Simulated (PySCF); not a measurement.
# Working with the constants of TeAt⁺

UHF-CCSD(T) constants of TeAt⁺, ³Σ⁻ (triplet), unpaired electrons π ↑↑ (basis Te cc-pVDZ-PP with ECP28, At cc-pVDZ-PP with ECP60; scalar-relativistic core potentials; PySCF 2.14; masses 129.9062 and 209.9871 u):

* ωe: 197.6 cm⁻¹
* ωexe: 0.437 cm⁻¹
* Be: 0.028384 cm⁻¹
* αe: 7.12e-05 cm⁻¹
* D (centrifugal): 2.34e-09 cm⁻¹

(1) Give the vibrational terms G(v) and spacings up to v = 6.

Correlated steps freeze 8 core orbitals. These are scalar-relativistic numbers at best; spin–orbit coupling would shift them, the dissociation energy most. The state was picked by a PBE0 search and need not be the measured ground state.

## Answers

(1) G(v) = ωe(v+½) − ωexe(v+½)².

| v | G(v) (cm⁻¹) | G(v) − G(v−1) | Bv (cm⁻¹) |
| --- | --- | --- | --- |
| 0 | 98.7 |  | 0.02835 |
| 1 | 295.4 | 196.7 | 0.02828 |
| 2 | 491.3 | 195.9 | 0.02821 |
| 3 | 686.2 | 195.0 | 0.02813 |
| 4 | 880.4 | 194.1 | 0.02806 |
| 5 | 1073.6 | 193.2 | 0.02799 |
| 6 | 1265.9 | 192.4 | 0.02792 |
